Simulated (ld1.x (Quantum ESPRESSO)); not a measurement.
**Building the TM potential for californium (LDA (PZ), fully relativistic).**

ld1.x (Quantum ESPRESSO) 7.5 was run on this input:

```
&input
   title='Cf', zed=98., rel=2, dft='PZ', iswitch=3,
   config='[Rn] 5f9 6d1 7s1 7p0', rel_dist='average',
   nld=5, rlderiv=3.60, eminld=-7.0, emaxld=5.0, deld=0.02
 /
 &inputp
   pseudotype=2, tm=.true., lloc=2,
   nlcc=.true., new_core_ps=.true.,
   file_pseudopw='Cf.UPF', file_wfcaegen='ae.wfc', file_wfcncgen='nc.wfc', file_beta='beta', file_chi='chi'
 /
3
6S  1  0   2.00   0.00  1.35  1.35  0.0
6P  2  1   6.00   0.00  0.80  0.80  0.0
6D  3  2   1.00   0.00  3.30  3.30  0.0
 &test
   configts(1)='6s2 6p6 6d1 7s1 7p0'
 /
```

Command:

```bash
ld1.x < Cf.in > Cf.out
```

The program printed (shortened: banner, matrices, multipoles, cross overlaps and the repeated all-electron block are left out):

```
[... start of the log left out ...]
     Fully relativistic calculation: |psi|^2

     Wfc 6S LC norm =  0.99961531 SC norm =  0.00038469 missing  0.00000000

     Wfc 6P LC norm =  0.99969157 SC norm =  0.00030842 missing  0.00000001

     Wfc 6P LC norm =  0.99978124 SC norm =  0.00021863 missing  0.00000012

      Wfc   6S  rcut= 1.336  Using Troullier-Martins method

      Wfc   6P  rcut= 0.791  Using Troullier-Martins method

      Wfc   6P  rcut= 0.791  Using Troullier-Martins method

       Warning: n=2, l=1 expected 0 nodes, found 2
       Setting wfc to zero for this iteration
       (This warning will only be printed once per wavefunction)

     ------------------- End of pseudopotential generation -------------------

     Computing logarithmic derivative in   3.61034

       Warning: n=1, l=0 expected 0 nodes, found 1
       Setting wfc to zero for this iteration
       (This warning will only be printed once per wavefunction)

       Warning: n=2, l=0 expected 1 nodes, found 0
       Setting wfc to zero for this iteration
       (This warning will only be printed once per wavefunction)

 %%%%%%%%%%%%%%%%%%%%%%%%%%%%%%%%%%%%%%%%%%%%%%%%%%%%%%%%%%%%%%%%%%%%%%%%%%%%%%
     Error in routine run_pseudo (1):
     Errors in PS-KS equation
 %%%%%%%%%%%%%%%%%%%%%%%%%%%%%%%%%%%%%%%%%%%%%%%%%%%%%%%%%%%%%%%%%%%%%%%%%%%%%%

     stopping ...
```

The run stopped because the pseudo-atom solver did not find the valence states with the expected number of nodes, which is the usual sign of a ghost state.

The run took about 1.9 s on one core of a shared server CPU.
